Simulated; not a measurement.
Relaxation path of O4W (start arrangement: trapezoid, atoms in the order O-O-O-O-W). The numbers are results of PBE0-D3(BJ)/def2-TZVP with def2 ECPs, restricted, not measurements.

```xyz
5

O     -1.5986    -0.5563     0.0000
O     -0.7993     0.8345     0.0000
O      0.0000    -0.5563     0.0000
O      0.7993     0.8345     0.0000
W      1.5986    -0.5563     0.0000
```
Charge 0, spin multiplicity 1.

Energy above the end point at the optimiser's evaluations (trial steps that it rejected included):

```
evaluation | kcal/mol
        1 | ############################## 329.02
        2 | ################### 204.45
        3 | ############## 156.47
        4 | ########## 109.35
        5 | ####### 71.61
        6 | ##### 50.23
        7 | #### 44.13
        8 | ### 38.35
        9 | ### 28.90
       10 | # 14.16
       11 |  3.01
       12 |  0.45
       13 |  0.05
       14 |  0.00
       15 |  0.00
       16 |  0.00
```

Distances along the way (Å):

| evaluation | O1–O3 | O1–O2 |
|---|---|---|
| 1 | 1.60 | 1.60 |
| 4 | 1.36 | 1.61 |
| 7 | 1.39 | 1.26 |
| 10 | 1.91 | 1.19 |
| 13 | 2.73 | 1.20 |
| 16 | 2.85 | 1.19 |

Outcome: it ends as a complex of O2W + O2 (closest contact O1···O3 2.9 Å); minimum of the loosely bound pieces (C2v). Spin–orbit coupling is left out, which matters for heavy atoms. The multiplicity was held at 1; other spin states were not compared, and one may lie lower. Distances between the pieces and their soft modes are only loosely converged. Another start of this set ends 118.7 kcal/mol lower at this level (three-dimensional, 5 bonds (2 O with 1 neighbour, 2 O with 2 neighbours, 1 W with 4 neighbours); C2v).
